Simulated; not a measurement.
Fractional charge and spin in the 6p shell of protactinium: the spin-up occupation runs from 2 to 3 and the spin-down occupation from 2 to 3; the fullest corner is Pa3+, [Hg] 5f(up 1, down 1) 6p(up 3, down 3). Calculated with a radial shooting solver on a logarithmic mesh with Libxc functionals: scalar-relativistic Kohn-Sham, PBE, spin-polarised, spherical densities, finite nucleus; Fermi nuclear charge, rms radius of each element as measured or else 0.836 A^(1/3) + 0.57 fm. Energy (eV) minus the two flat planes that join the four corners (they meet along the diagonal where the two added fractions sum to one electron); zero is where a piecewise linear energy would lie.

| down \ up | 2 | 2.25 | 2.5 | 2.75 | 3 |
|---|---|---|---|---|---|
| 2 | 0.000 | -1.098 | -1.460 | -1.092 | 0.000 |
| 2.25 | -1.098 | -1.406 | -0.987 | 0.154 | -1.048 |
| 2.5 | -1.460 | -0.987 | 0.205 | -0.948 | -1.393 |
| 2.75 | -1.092 | 0.154 | -0.948 | -1.344 | -1.041 |
| 3 | 0.000 | -1.048 | -1.393 | -1.041 | 0.000 |

Corners above the fullest one (they belong to Pa4+ and the next ion): (up 3, down 2) 49.762 eV, (up 2, down 3) 49.762 eV, (up 2, down 2) 111.76 eV. With half an added electron in each spin the energy lies 0.205 eV from the planes, and with half an added electron in spin up alone -1.460 eV. The planes are only a guide here: the flat-plane condition holds for ground states with one frontier orbital, while this shell lies below other occupied shells, so the corners above the fullest one are inner-hole states and not the ground states of those ions.

Time and hardware: 15 timed runs behind this took 0.33 to 0.35 s of wall time each (median 0.35 s), on one thread (processor not recorded).
